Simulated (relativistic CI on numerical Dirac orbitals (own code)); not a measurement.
**Pa5+: sensitivity of the levels to the model**

Base calculation: Dirac-Coulomb-Breit CI, orbitals from a KLI potential per configuration, model QED, valence Slater integrals scaled by 0.85, P86 correlation energy added to each configuration.

Configuration list (outside the closed core [Xe] 4f14 5d10): 6s2.6p6, 6s2.6p5.6d, 6s2.6p5.5f, 6s2.6p5.6f, 6s2.6p5.7s, 6s.6p6.6d, 6s2.6p5.7p, 6s.6p6.6f, 6s.6p6.5f, 6s2.6p5.7d, 6p6.5f2, 6p5.5f2.6d, 6p5.5f3, 6p5.5f2.6f, 6p5.5f2.7s, 6p5.5f2.7p. Double excitations out of closed p, d and f shells are left out; levels of such configurations are missing from the list, as are those of other unlisted configurations, and high levels can miss mixing partners.

The lowest level and the first level of each name with at least 55 % of one term (blank where a level has no safe partner in the second run):

```
           Level  Base (cm⁻¹)  Shift (cm⁻¹)
    6s2.6p6 1S_0          0.0           0.0
 6s2.6p5.5f 3D_1     117451.3        +974.9
 6s2.6p5.5f 3D_2     123054.4        +976.2
 6s2.6p5.5f 3G_4     125832.1        +981.7
 6s2.6p5.5f 3G_5     128164.7        +981.8
 6s2.6p5.5f 1F_3     133410.7        +980.4
 6s2.6p5.5f 3F_4     138987.0        +981.8
 6s2.6p5.5f 1D_2     142343.4        +976.0
6s2.6p5.6d 3P°_0     182176.7       -2456.3
6s2.6p5.6d 3P°_1     186705.7       -2463.3
6s2.6p5.6d 3F°_3     193053.9       -2447.3
6s2.6p5.6d 3F°_4     195563.2       -2444.9
6s2.6p5.6d 1D°_2     200056.9       -2464.0
 6s2.6p5.5f 3G_3     203344.1        +978.8
```

At this charge configurations can still be misplaced by up to about 7 % of their energy. Levels and lines within the n = 5 or 6 shells can be off by up to 10 % or somewhat more, and those that change n by about 2 %, since core polarisation is missing. Levels that differ in their count of f electrons can be misplaced by several ten thousand cm⁻¹, since the correlation energy of f electrons is missing or only estimated; rates across such gaps can be off by orders of magnitude.

(1) One thing was changed in a second run, which moved the levels as shown. Which?
A. Breit term removed
B. QED terms removed
C. configuration mixing switched off
D. no correlation estimate
E. valence Slater integrals scaled by 0.75

Answers

(1) D. No correlation estimate. A correlation estimate moves all levels of a configuration together before mixing; mixed levels move by a weighted share.

LS names give the leading component of a level, which can be under half, so a name can repeat, a term be missing and a line seem to break the LS rules.

Timing: of two timed runs behind this, the shorter took 1.9 s of wall time and the longer 2 s, on one thread of Intel Xeon 6975P-C (Granite Rapids). The hosts were shared, so the times are rough.
